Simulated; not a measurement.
Species: I2+. Configuration: [Kr] 4d10 5s2 5p3. Calculated with a radial shooting solver on a logarithmic mesh with Libxc functionals: scalar-relativistic Kohn-Sham, PBE, spin-polarised, spherical densities, finite nucleus; open shells are filled with parallel spins first (spin-orbit coupling, left out, can overturn this in heavy ions); Fermi nuclear charge, rms radius 4.75 fm.

Local quantities along the radius. ELF = 1/(1 + alpha^2) is the electron localisation function; alpha = (tau - tau_W)/tau_unif compares the Pauli kinetic energy density with that of the uniform gas (summed over spins); -r V(r) is the screened charge that the Kohn-Sham potential of spin up presents (atomic units); s = |grad rho|/(2 (3 pi^2)^(1/3) rho^(4/3)) is the reduced gradient. tau is taken from the large components.

r (bohr)	ELF	alpha	-r V(r)	s
0.001677	0.999	0.02403	52.59	0.6299
0.001937	0.999	0.02459	52.51	0.6007
0.002219	0.999	0.02533	52.43	0.5776
0.002563	0.999	0.02638	52.34	0.5577
0.00296	0.999	0.02777	52.23	0.5421
0.003391	0.999	0.02945	52.10	0.5309
0.003916	0.999	0.03174	51.96	0.5227
0.004522	0.999	0.03470	51.79	0.5182
0.005223	0.999	0.03855	51.60	0.5172
0.005984	0.998	0.04329	51.39	0.5196
0.00691	0.998	0.04991	51.14	0.5257
0.007981	0.997	0.05887	50.85	0.5358
0.009143	0.995	0.07043	50.54	0.5491
0.01056	0.992	0.08753	50.17	0.5675
0.01219	0.988	0.1122	49.75	0.5906
0.01408	0.978	0.1489	49.28	0.6182
0.01614	0.961	0.2009	48.77	0.6479
0.01863	0.925	0.2853	48.18	0.6810
0.02152	0.852	0.4169	47.51	0.7110
0.02466	0.733	0.6036	46.81	0.7277
0.02848	0.564	0.8784	45.99	0.7178
0.03289	0.411	1.196	45.07	0.6620
0.03798	0.328	1.430	44.06	0.5552
0.04351	0.326	1.437	43.02	0.4326
0.05025	0.402	1.221	41.84	0.3284
0.05803	0.534	0.9342	40.57	0.2833
0.06649	0.657	0.7223	39.26	0.2933
0.07679	0.736	0.5983	37.76	0.3412
0.08868	0.750	0.5776	36.15	0.4093
0.1024	0.689	0.6725	34.43	0.4788
0.1173	0.553	0.8988	32.72	0.5187
0.1355	0.389	1.254	30.81	0.4880
0.1565	0.321	1.454	28.84	0.3668
0.1793	0.386	1.260	26.96	0.2494
0.2071	0.555	0.8959	24.96	0.2173
0.2391	0.703	0.6494	22.94	0.2764
0.2762	0.763	0.5567	20.93	0.3894
0.3164	0.731	0.6063	19.07	0.5270
0.3654	0.551	0.9022	17.16	0.6733
0.422	0.274	1.629	15.29	0.6887
0.4835	0.192	2.053	13.58	0.4424
0.5584	0.360	1.333	12.01	0.2029
0.6449	0.649	0.7353	10.47	0.2162
0.7447	0.763	0.5569	9.010	0.3411
0.8532	0.750	0.5778	7.745	0.4854
0.9854	0.642	0.7461	6.579	0.6450
1.138	0.457	1.090	5.610	0.7788
1.304	0.315	1.475	4.874	0.8164
1.506	0.309	1.496	4.295	0.7411
1.739	0.474	1.054	3.902	0.6837
2.008	0.690	0.6696	3.585	0.7638
2.301	0.791	0.5139	3.317	0.9742
2.657	0.792	0.5129	3.038	1.351
3.069	0.697	0.6600	2.777	1.953
3.516	0.500	0.9998	2.618	2.870
4.06	0.233	1.814	2.543	4.566
4.689	0.063	3.870	2.456	7.862
5.416	0.010	9.934	2.318	14.85
6.205	0.001	29.39	2.192	29.72
7.165	0.000	117.0	2.097	69.35

On this mesh the ELF has minima near r = 0.044, 0.16, 0.48, 1.5 bohr, which separate the shells, and maxima near 0.089 (0.75), 0.28 (0.76), 0.74 (0.76), 2.7 (0.79).

Self-consistent cycle (total energy in hartree, residual of the potential): 1: -7111.768255, 7e+00; 2: -7114.312414, 3e+00; 3: -7115.080981, 4e-01; 4: -7115.094368, 1e-01; 5: -7115.096014, 7e-03; 6: -7115.096461, 2e-03; 7: -7115.096452, 5e-04; 8: -7115.096449, 3e-05; 9: -7115.096449, 6e-06; 10: -7115.096449, 2e-06; 11: -7115.096449, 8e-06; 12: -7115.096449, 2e-07; 13: -7115.096449, 2e-08; 14: -7115.096449, 7e-10.

Time and hardware: the run behind this needed 0.23 s of wall time on one thread (processor not recorded).
